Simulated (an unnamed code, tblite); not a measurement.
Removing and adding an electron: Ti(OtBu)Cl3 (C4H9Cl3OTi). The state is a singlet with charge 0. Geometry: PBE-D4/def2-SVP. The unnamed code, gas phase; energy differences of separate SCF runs; the oxidised species was run as a doublet alone; the reduced species was run as a doublet alone.

```xyz
18

Ti   -0.637   -0.986   -2.275
O     0.034   -0.036   -0.991
C     0.202    0.287    0.409
C     0.121   -1.029    1.192
C     1.577    0.948    0.545
C    -0.936    1.242    0.782
H     0.272   -0.839    2.274
H    -0.872   -1.502    1.054
H     0.897   -1.739    0.846
H     2.377    0.253    0.223
H     1.758    1.226    1.602
H     1.634    1.864   -0.074
H    -1.917    0.767    0.583
H    -0.871    2.177    0.190
H    -0.878    1.502    1.857
Cl   -0.466    0.108   -4.178
Cl   -2.741   -1.342   -1.721
Cl    0.446   -2.902   -2.320
```

The xTB rows come from tblite. HSE06 is defined as in plane-wave codes, on full-range PBE exchange.

```
             level  −HOMO (eV)  vertical IE (eV)  −LUMO (eV)  vertical EA (eV)  HOMO–LUMO gap (eV)  IE − EA (eV)                       remarks
          GFN1-xTB       13.04             15.05       10.17              7.56                2.87          7.49                             –
          GFN2-xTB       11.78             13.91        8.80              6.09                2.98          7.82                             –
  PBE-D4/def2-TZVP        7.49                 –        3.79              1.01                3.71             –  HOMO above zero (-1 doublet)
 PBE0-D4/def2-TZVP        8.90             10.48        2.98              1.68                5.92          8.80                             –
HSE06-D4/def2-TZVP        8.50             10.44        3.35              1.66                5.15          8.78  HOMO above zero (-1 doublet)
```

Relaxing the reduced species (PBE-D4/def2-SVP) changes its energy by -0.49 eV at PBE-D4/def2-TZVP, so the adiabatic electron affinity to this nearest minimum is 1.50 eV. At PBE0-D4/def2-TZVP it is 2.13 eV. The highest occupied level of the relaxed charge -1 doublet lies above zero (up to 0.97 eV). By energy differences its removal costs 1.50 eV (each at its own geometry, to the charge 0 singlet, at PBE-D4/def2-TZVP); self-interaction error and the lack of diffuse functions both raise the level.  Run but left out: PBE-D4/def2-TZVP (charge +1 doublet: an occupied level 0.02 eV above an empty one).   A HOMO above zero means that the electron is unbound at that level or that self-interaction error raises the level; the energy of removing that electron tells which. Raw xTB energy differences between charge states are shifted by several eV; the methods need an empirical correction for them. Sets without diffuse functions give affinities that are too small.

Time and hardware (inputs of 18 atoms), on AMD EPYC 7R13: PBE-D4/def2-TZVP single point in the unnamed code (3 runs), 8 to 11 s each on one NVIDIA H100 GPU, with 2 threads; PBE0-D4/def2-TZVP single point in the unnamed code (3 runs), 9.5 to 12 s each on one NVIDIA H100 GPU, with 2 threads. The times give a sense of scale, and aren't a controlled comparison. The hosts and some GPUs were shared with other jobs. The unnamed code was a development build.
